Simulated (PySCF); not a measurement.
Compound: Au(PF3)(CN), CAuF3NP (singlet state).
Cartesian coordinates in Å at the PBE0-D3(BJ)/def2-SVP level; atoms count from 1:
```xyz
7
CAuF3NP angstrom
Au    -0.0041    0.0192   -0.8634
P     -0.0033   -0.0313    1.3833
F     -1.1158    0.7793    2.1357
F      1.2708    0.5078    2.1225
F     -0.1548   -1.4230    2.0908
C      0.0020    0.0647   -2.8532
N      0.0053    0.0833   -4.0158
```

The closed-shell ground state was solved at several levels (PySCF, density fitting, gas phase). Atoms past krypton carry effective core potentials; spin–orbit coupling is left out.

```json
{"level": "B3LYP/pcSseg-1 (def2-TZVP on Au)", "basis functions": "149", "HOMO (eV)": "-8.67", "LUMO (eV)": "-2.47", "gap (eV)": "6.20", "dipole (D)": "6.65"}
{"level": "PBE0/pcSseg-1 (def2-TZVP on Au)", "basis functions": "149", "HOMO (eV)": "-8.94", "LUMO (eV)": "-2.27", "gap (eV)": "6.67", "dipole (D)": "6.74"}
```

(1) Estimate the row for CAM-B3LYP/def2-SVPD, a basis of 168 functions; the other rows only guide the guess.

(2) Over all these levels, which gives the widest orbital gap and which the narrowest?

(3) How far do the dipole and the HOMO energy spread over the levels?

## Answers

(1) HOMO -10.38 eV, LUMO -1.44 eV, gap 8.94 eV, dipole 6.73 D.

(2) CAM-B3LYP/def2-SVPD (range-separated hybrid) has the widest, 8.94 eV, and B3LYP/pcSseg-1 (def2-TZVP on Au) (global hybrid, 20 % exact exchange) the narrowest, 6.20 eV. Functional and basis both differ between the two, so the spread mixes both effects.

(3) The dipole runs from 6.65 to 6.74 D (mean 6.71 D) and the HOMO from -10.38 to -8.67 eV.

Wall-clock times with 7 atoms in the input: B3LYP/pcSseg-1 Au:def2-TZVP NMR shielding, 14 s; PBE0/pcSseg-1 Au:def2-TZVP NMR shielding, 14 s; TDDFT CAM-B3LYP/def2-SVPD, 2 min. They ran on one thread (processor not recorded). The times give a sense of scale, and aren't a controlled comparison.
